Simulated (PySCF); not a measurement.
2-silylethylsilane (C2H10Si2), SMILES C([SiH3])C[SiH3].

Geometry: B3LYP-D3(BJ)/def2-SVP. One conformer was computed; it need not be the lowest.

Two levels are set side by side: TDDFT-PBE/def2-SVPD (PySCF) and TDDFT-LC-ωPBE/def2-SVPD (PySCF). Vertical, same geometry. The lowest singlet is HOMO→LUMO 99 % with PBE and HOMO→LUMO 77 %, HOMO→LUMO+2 17 % with the other functional; states are paired by order. Differences are taken from unrounded values.

```
quantity                               TDDFT-PBE
-------------------------------------  ---------
lowest singlet excitation (eV)              6.40
lowest triplet excitation (TDA) (eV)        6.16
first bright state (f over 0.05) (eV)       7.09
its oscillator strength                     0.05
```

Question: These are the TDDFT-PBE values. What does TDDFT-LC-ωPBE give? (Estimate from the structure and the level; the computed values follow.)

Answer: 
```tsv
quantity	TDDFT-LC-ωPBE	TDDFT-PBE minus TDDFT-LC-ωPBE
lowest singlet excitation (eV)	7.98	-1.58
lowest triplet excitation (TDA) (eV)	7.52	-1.36
first bright state (f over 0.05) (eV)	8.70	-1.61
its oscillator strength	0.25	-0.19
```

Functionals without exact exchange tend to place singlet excitations lower, as here. Differences between two approximate levels are no errors against the true value.

Rough cost on one machine, each run with all the roots and properties that it gave: TDDFT-LC-ωPBE against TDDFT-PBE about 10 times.
